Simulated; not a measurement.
Values are calculated unless marked as measured or tabulated.
Exchange energies: the exact (Fock) value of the Kohn-Sham orbitals and density-functional approximations, in hartree. Species: Ac2+ [Rn] 7s1; Be3+ 1s1; Tl3+ [Xe] 4f14 5d10; Ar3+ [Ne] 3s2 3p3. Level of theory: non-relativistic Kohn-Sham, PBE, spin-polarised, spherical densities, point nucleus (a radial shooting solver on a logarithmic mesh with Libxc functionals). Every spin shell is full or empty, so the densities are truly spherical. Functionals are evaluated on that one density, not self-consistently.

| functional | Ac2+ | Be3+ | Tl3+ | Ar3+ |
|---|---|---|---|---|
| exact | -408.069 | -1.24382 | -351.504 | -29.0198 |
| LDA | -393.08 | -1.0674 | -338.15 | -26.758 |
| PBE | -406.53 | -1.2191 | -350.24 | -28.857 |
| RPBE | -406.97 | -1.2401 | -350.66 | -29.014 |
| PW86 | -406.18 | -1.2409 | -350.05 | -29.147 |
| OPTX | -416.08 | -1.2373 | -358.20 | -29.048 |
| WC | -405.48 | -1.1947 | -349.26 | -28.565 |
| SOGGA | -400.84 | -1.1633 | -345.14 | -28.010 |
| B86b | -407.87 | -1.2309 | -351.44 | -29.036 |
| EV93 | -405.68 | -1.2916 | -349.67 | -29.340 |
| TPSS | -406.06 | -1.2445 | -349.95 | -29.070 |
| SCAN | -408.07 | -1.2445 | -351.66 | -29.096 |
| r2SCAN | -407.09 | -1.2445 | -350.85 | -29.017 |
| MS2 | -405.18 | -1.2447 | -349.12 | -29.036 |

Cost: 4 timed runs behind this needed 0.04 to 0.22 s of wall time each, on one thread (processor not recorded).
